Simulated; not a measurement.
Saddle point of CH7ClOSi, singlet (CH₅ClOSi ([CH3][O][SiH2][Cl]) + H₂ → CH₆OSi ([CH3][O][SiH3]) + HCl; bonds formed: Si1–H8, Cl2–H7; bonds broken: Si1–Cl2, H7–H8), PBE0-D4/def2-TZVP structure:

```xyz
11
angstrom
Si 0.8515 -0.4099 -0.3266
Cl 2.3908 -1.8221 1.0343
O -0.5508 0.1949 -0.9382
C -1.3588 1.1313 -0.2643
H 1.3145 -1.2135 -1.4591
H 1.5254 0.7262 0.3238
H 0.6944 -1.5470 1.0669
H -0.1133 -1.2138 0.8369
H -0.7577 1.9054 0.2280
H -1.9814 0.6392 0.4916
H -2.0146 1.6092 -0.9932
```

Energies are electronic, without zero-point energy. Barriers and step energies count from the start structure reached by relaxing down the imaginary mode; all methods use the PBE0-D4 structures, on which another method's saddle can fall below an end. Program: an electronic-structure code. Basis: def2-TZVPP, with def2-QZVPP for the basis limit. Cores are frozen in the correlated methods. B3LYP uses VWN-RPA correlation. Extrapolation: Hartree–Fock as exp(−7.88 √X), correlation as X^−2.97.

| method | barrier (kJ/mol) | step energy (kJ/mol) |
| --- | --- | --- |
| SPW92 | 151.3 | 83.6 |
| PBE-D4 | 183.7 | 89.3 |
| BLYP-D4 | 203.5 | 89.8 |
| r2SCAN-D4 | ? | 95.2 |
| B97M-V | 213.4 | 89.5 |
| PBE0-D4 | 199.2 | 89.4 |
| B3LYP-D4 | 213.7 | 89.4 |
| r2SCAN0-D4 | 209.1 | 94.0 |
| BHLYP-D4 | ? | 89.8 |
| CAM-B3LYP-D4 | 218.6 | 87.0 |
| wB97X-V | ? | 90.2 |
| wB97M-V | 216.7 | 92.7 |
| B2PLYP | 220.9 | 89.1 |
| PBE-QIDH | 215.1 | 91.6 |
| RPA on PBE | 227.0 | 82.3 |
| HF | 274.5 | 83.5 |
| MP2 | 225.8 | 95.9 |
| CCSD | 233.6 | 84.1 |
| CCSD(T) | 226.0 | 86.7 |

Fill in the withheld barriers. (To be estimated.)

The calculation gives: BHLYP-D4 231.4; r2SCAN-D4 199.6; wB97X-V 220.7 kJ/mol. Each is the energy of the saddle less that of the start structure, by the same method.

For comparison, the barrier by CCSD(T) at an estimated basis limit (MP2 extrapolated from triple and quadruple zeta, plus CCSD(T) − MP2 in triple zeta) is 221.3 kJ/mol.

The T1 diagnostic stays at or below 0.013.

Labels in which every atom is bracketed show which atoms are joined, not bond orders.

For scale, one of the runs: CCSD(T)/def2-TZVPP, 244 basis functions, launched by `dft run in.yaml --threads 4 --pin off --events-out ev --progress --plain --max-ram 9574MiB`. Hardware: 4 CPU threads of an AMD EPYC 7R43, shared host. Wall time 2.2 min; peak host memory 4.7 GiB.
